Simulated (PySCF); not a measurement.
Bonds (- single, = double, # triple, : aromatic): F1-C2, C2-F3, C2-F4, C2-C5, C5-C6, C6-C7, C7-Ge8, Ge8-C9, C9-C6. C5 carries H10, H11; C6 carries H12; C7 carries H13, H14; Ge8 carries H15, H16; C9 carries H17, H18. H14, H15, H18 are cis to C5 on the ring; H13, H16, H17 are trans to C5 on the ring.

Geometry: PBE0-D3(BJ)/def2-SVP; GIAO shifts from PySCF 2.14.0 with density-fitted response routines, gas phase, non-relativistic, averaged over equivalent atoms.

At PBE0/pcSseg-1 (222 basis functions, 85 s wall time on 1 thread of an Arm Neoverse N1, shared host):
| atoms | δ (ppm) |
| --- | --- |
| F1/F3/F4 | -81.0 |
| C2 | 131.2 |
| C5 | 46.3 |
| C6 | 32.7 |
| C7/C9 | 23.3 |
| Ge8 | -140.1 |
| H15 | 4.70 |
| H16 | 4.62 |
| H12 | 2.69 |
| H10/H11 | 1.76 |
| H13/H17 | 1.65 |
| H14/H18 | 1.28 |

Scale: 19F (σ = 177.25 ppm) against CFCl3; 13C (σ = 184.41 ppm), 1H (σ = 31.27 ppm) vs TMS; 73Ge (σ = 1330.28 ppm) vs GeMe4 (reference shieldings calculated alike).

**Question.** What do these become at PBE/pcSseg-1?

**Answer.** 
```tsv
atoms	δ at PBE/pcSseg-1	change
F1/F3/F4	-97.1	-16.1
C2	136.3	+5.1
C5	48.2	+1.9
C6	35.9	+3.2
C7/C9	25.7	+2.4
Ge8	-153.0	-12.9
H15	4.81	+0.11
H16	4.69	+0.07
H12	2.83	+0.14
H10/H11	1.78	+0.02
H13/H17	1.74	+0.09
H14/H18	1.36	+0.08
```

Chemical shifts δ = σref − σ; CFCl3 for 19F (σref 144.73); 13C (σref 180.03), 1H (σref 31.20) against TMS; 73Ge (σref 1260.97) vs GeMe4, all at this level.

The largest change is at F1/F3/F4 (fluorine of a CF3 group). Cost: 222 basis functions, 93 s wall time on 1 thread of an Arm Neoverse N1, shared host. The order of the carbon signals is the same at both levels.

Relativistic effects, spin–orbit coupling among them, are left out; they matter for Ge and for the light atoms bonded to it. Unscaled 19F shifts against computed CFCl3 carry errors that often reach 10 to 50 ppm.
